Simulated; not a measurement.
Sum of <r^2> over all electrons (bohr^2) across the periodic table, neutral atoms in their NIST ground configurations, period by period with the f blocks last; some elements are not shown. Calculated with a radial shooting solver on a logarithmic mesh with Libxc functionals: scalar-relativistic Kohn-Sham, r2SCAN, spin-unpolarised, spherical densities, finite nucleus; meta-GGA in the generalised Kohn-Sham scheme; Fermi nuclear charge, rms radius of each element as measured or else 0.836 A^(1/3) + 0.57 fm.

He 2.44
Li 19.9  Be 16.9  B 16.4  C 14.6  N 13.0  O 11.6  F 10.5  Ne 9.62
Mg 28.4  Al 33.1  Si 32.6  P 31.0  S 29.2  Cl 27.5  Ar 25.9
K 50.7  Ca 53.6  Sc 50.5  Ti 47.5  V 44.9  Cr 39.7  Mn 40.5  Fe 38.6  Co 36.9  Ni 35.4  Cu 31.3  Zn 32.7  Ga 39.6  Ge 41.1  As 41.2  Se 40.6  Br 39.8  Kr 38.9
Rb 65.8  Sr 70.7  Zr 66.4  Nb 60.3  Mo 57.6  Tc 59.0  Ru 53.1  Rh 51.3  Pd 44.4  Ag 48.1  Cd 50.3  In 58.5  Sn 61.1  Sb 61.9  Te 61.8  I 61.4  Xe 60.7
Cs 91.6  Ba 98.6  Lu 74.4  Hf 73.0  Ta 71.2  W 69.5  Re 67.8  Os 66.3  Ir 64.8  Pt 60.9  Au 59.5  Hg 60.8  Tl 70.5  Pb 73.9  Bi 75.4  Po 76.0  At 76.1  Rn 75.9
Fr 104  Ra 111  Lr 103  Rf 88.5  Db 87.2  Sg 85.7  Bh 84.2  Hs 82.8
La 96.7  Ce 94.4  Pr 91.7  Nd 89.5  Pm 87.5  Sm 85.6  Eu 83.7  Gd 83.3  Tb 80.3  Dy 78.7  Ho 77.2  Er 75.7  Tm 74.3  Yb 72.9
Ac 112  Th 111  Pa 108  U 106  Np 104  Pu 99.1  Am 97.1  Cm 98.3  Bk 93.4  Cf 91.6  Es 90.0  Fm 88.4  Md 86.8  No 85.3

Cost: 105 timed runs behind this took 0.06 to 6 s of wall time each (median 0.17 s), on one thread (processor not recorded).
